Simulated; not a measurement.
All-electron atom: Al I in [Ne] 3s2 3p1.

Calculated with a radial shooting solver on a logarithmic mesh with Libxc functionals: non-relativistic Kohn-Sham, r2SCAN, spin-unpolarised, spherical densities, point nucleus; meta-GGA in the generalised Kohn-Sham scheme.

Energy parts (eV):
| part | energy |
|---|---|
| total | -6593.855 |
| kinetic | 6583.274 |
| electron-nucleus | -15743.916 |
| Hartree | 3070.167 |
| exchange-correlation | -503.380 |

Orbitals (lengths in bohr, moments of r in powers of bohr; <r^-3> diverges for s and p1/2; r(max) is where P^2 peaks):
orbital  occ.  eigenvalue (eV)  <r^-3>     <r>   r(max)   <1/r>
1s          2        -1517.971       -  0.1205  0.07872   12.58
2s          2        -111.3356       -  0.6250   0.4972   2.340
2p          6         -71.5297   35.48  0.6023   0.4301   2.208
3s          2          -7.9534       -   2.585    2.106  0.5159
3p          1          -2.6632   1.317   3.391    2.634  0.3917

The highest occupied level is 3p at -2.663 eV. Summed over all electrons, <r^2> = 33.12 bohr^2, which gives a Langevin (diamagnetic) susceptibility term of -26.2 x 10^-6 cm^3/mol. Virial ratio -V/T = 2.00161. The density falls to 0.001 e/bohr^3 at r = 4.57 bohr. For comparison, the ionisation energy in NIST's Atomic Spectra Database is 5.986 eV (measured). In exact Kohn-Sham theory the highest level is minus the ionisation energy, but local and semilocal functionals leave it too shallow, through self-interaction and a potential that decays too fast; potentials with the right tail come closer. The electron density at the nucleus is 1404 e/bohr^3.

Beside tabulated values, note that spin-unpolarised runs miss the spin-polarisation part of the exchange energy of open shells.

Timing: the run behind this took 0.06 s (wall time) on one thread (processor not recorded).
